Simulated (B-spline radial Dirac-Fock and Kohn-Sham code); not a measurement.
# Elastic scattering of 200 eV electrons by the free nobelium atom

The computed values come from an atomic code on a B-spline grid: relativistic (Dirac) partial waves in the static field of the Dirac-Fock atom with Furness-McCarthy exchange, without polarisation or absorption potentials. Below a few hundred eV the neglected polarisation potential matters, most of all at small angles.

```
θ (°)  dσ/dΩ (a₀²/sr)  Sherman function
    0             105             0.000
    1             104             0.000
    2            98.7             0.000
    3            91.0            -0.001
    5            70.5            -0.001
    7            48.8            -0.003
   10            23.7            -0.010
   15            5.60            -0.055
   20            2.14            -0.125
   25            1.95            -0.068
   30            1.90             0.019
   40            1.13             0.237
   50           0.537             0.415
   60           0.359             0.006
   70           0.405            -0.448
   80           0.814            -0.251
   90            1.14            -0.088
  100           0.753             0.017
  110           0.146             0.371
  120           0.242             0.119
  130           0.709            -0.017
  140           0.540            -0.062
  150           0.104            -0.338
  160           0.879            -0.033
  170            2.86            -0.006
  180            3.97             0.000
```

The total elastic cross section is 15.8 a₀², the first transport cross section 8.13 a₀² and the second, weighted with (3/2) sin²θ, 8.21 a₀². The mean deflection is ⟨1 − cos θ⟩ = 0.514, and 24 % of the collisions scatter beyond 90°.

On this grid of angles the cross section has minima near 60°, 110°, 150°, from interference among the few low partial waves with large phase shifts.
